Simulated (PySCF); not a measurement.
From one molecule to another.

First species: C5H12NOP.
InChI=1S/C5H12NOP/c1-5-8(4,7)6(2)3/h5H,1H2,2-4H3/t8-/m1/s1

Second species: C6H14NOP.
SMILES: `C(C[P@@](=O)(N(C)C)C)=C`

Levels: PBE0/pcSseg-1 for dipole moment, HOMO energy, LUMO energy and HOMO–LUMO gap; GFN2-xTB for rotational constant A and rotational constant C. Geometries: GFN2-xTB. Each species is one conformer at its optimised geometry, gas phase, non-relativistic unless stated. Electronic properties by PySCF.

The conformers computed, where there is a choice (atom-mapped SMILES and torsion angles):
- `[CH2:1]=[CH:2][P@@:3]([CH3:4])(=[O:5])[N:6]([CH3:7])[CH3:8]`: C1–C2–P3–C4 -133°, C2–P3–N6–C7 -98°
- `[CH2:1]=[CH:2][CH2:3][P@@:4]([CH3:5])(=[O:6])[N:7]([CH3:8])[CH3:9]`: C1–C2–C3–P4 -93°, C2–C3–P4–C5 56°, C3–P4–N7–C8 -100°

Values for the first species:

* Dipole moment: 3.91 D
* HOMO energy: -6.70 eV
* LUMO energy: -0.50 eV
* HOMO–LUMO gap: 6.20 eV
* Rotational constant A: 2.068 GHz
* Rotational constant C: 1.336 GHz

Estimate the same properties for the second species, and the change in each.

| property | first | second | second less first |
| --- | --- | --- | --- |
| dipole moment | 3.91 D | 3.96 D | +0.05 D |
| HOMO energy | -6.70 eV | -6.61 eV | +0.09 eV |
| LUMO energy | -0.50 eV | -0.15 eV | +0.35 eV |
| HOMO–LUMO gap | 6.20 eV | 6.46 eV | +0.26 eV |
| rotational constant A | 2.068 GHz | 1.832 GHz | -0.236 GHz |
| rotational constant C | 1.336 GHz | 0.915 GHz | -0.421 GHz |

On the first: In atomic units the dipole is 1.54 e·bohr (1 au = 2.5417 D).

On the second: The dipole matches unit charges of opposite sign 0.82 Å apart (1 e·Å = 4.8032 D). A dipole of 3.96 D is allowed in C1, and pure rotational transitions are dipole-allowed.

Run times: of two timed runs behind this (PBE0/pcSseg-1 NMR shielding; inputs of 20 to 23 atoms), the shorter took 51 s of wall time and the longer 97 s, on one thread (processor not recorded).
